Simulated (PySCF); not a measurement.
# A series of derivatives of [SiH3]N[SiH3]

Parent skeleton `[SiH3:1][NH:2][SiH3:3]`; one hydrogen on atom 1 is replaced by X. Hydrogens on one atom are averaged.

- GFN2-xTB structure
- PBE0/pcSseg-1 with gauge-including orbitals
- code: PySCF 2.14
- no solvent, single conformer, fast rotation and ring inversion assumed for equivalent nuclei, relativity neglected

Scale: $^{29}$Si (σ = 349.16 ppm) and $^{1}$H (σ = 31.72 ppm) vs TMS; $^{15}$N (σ = 267.73 ppm) vs NH3 (reference shieldings calculated alike).

Parent (X = H): Si1 -54.5, N2 -12.4, Si3 -54.5, H(Si1) 4.75, H(Si3) 4.75 ppm. Effects are Δδ = δ(X) − δ(H), positive for deshielding.

Q: Order these by the shift of Si1, most shielded first.
A. X = cBu
B. X = CH2NH2
C. X = CH2OCH3
D. X = OCH3
E. X = CCl3
F. X = ethynyl

A: F (-2.2 ppm), C (+11.7 ppm), B (+18.7 ppm), A (+26.8 ppm), D (+31.5 ppm), E (+33.2 ppm).

Q: Order these by the shift of H(Si1), most shielded first.
A. X = ethynyl
B. X = CONH2
C. X = SSiH3

A: B (+0.15 ppm), A (+0.33 ppm), C (+0.60 ppm).

Q: Order these by the shift of N2, most shielded first.
A. X = CH2NH2
B. X = NHSiH3
C. X = cBu
D. X = OCH3
E. X = CH2OCH3
F. X = ethynyl

A: A (-0.1 ppm), E (+2.3 ppm), C (+8.6 ppm), F (+10.7 ppm), D (+13.6 ppm), B (+20.2 ppm).

Experimental scales use liquid or dissolved standards, which lie at an offset from isolated NH3 (liquid NH3: subtract about 20 ppm).

Timing: 10 timed runs behind this (PBE0/pcSseg-1 NMR shielding; inputs of 10 to 20 atoms) took 5.2 to 52 s of wall time each (median 22 s), on one thread of various Arm Neoverse and Intel Xeon processors (where recorded). Some hosts were shared with other jobs, which can slow a run.
